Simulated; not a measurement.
The numbers below are computed, except where a source is named.
Rn36+, configuration [Kr] 4d10 4f3 5d1 (not the ground configuration). Code: a radial shooting solver on a logarithmic mesh with Libxc functionals. Model: Dirac Kohn-Sham, AM05, spin-unpolarised, spherical densities, finite nucleus; open shells fill j = l - 1/2 first; Fermi nuclear charge, rms radius 5.6915 fm.

Radial electron density D(r) = 4 pi r^2 rho(r):

r (bohr)   D(r) (e/bohr)
0.0009808          15.64
0.001277           22.47
0.00165            31.45
0.002148           43.57
0.002775           58.31
0.003613           76.17
0.004668           94.76
0.006078           112.5
0.007851           124.8
0.01022            128.8
0.01321            124.0
0.0172             115.6
0.02221            115.0
0.02892            130.6
0.03736            154.2
0.04865            163.6
0.06284            147.3
0.08183            131.9
0.1057             144.9
0.1376             150.0
0.1778             108.4
0.2315             73.08
0.2991             81.11
0.3894             68.89
0.503              29.59
0.655              7.055
0.8461             1.743
1.102             0.2573
1.423            0.01152

D(r) has 4 maxima, at r = 0.00998, 0.0467, 0.126, 0.319 bohr, and minima at 0.0199, 0.0825, 0.241 bohr, inside which lie 2.04, 11.07, 29.64 electrons.

The run behind this needed 0.13 s of wall time on one thread of Arm Neoverse V2. The host was shared, so the time is rough.
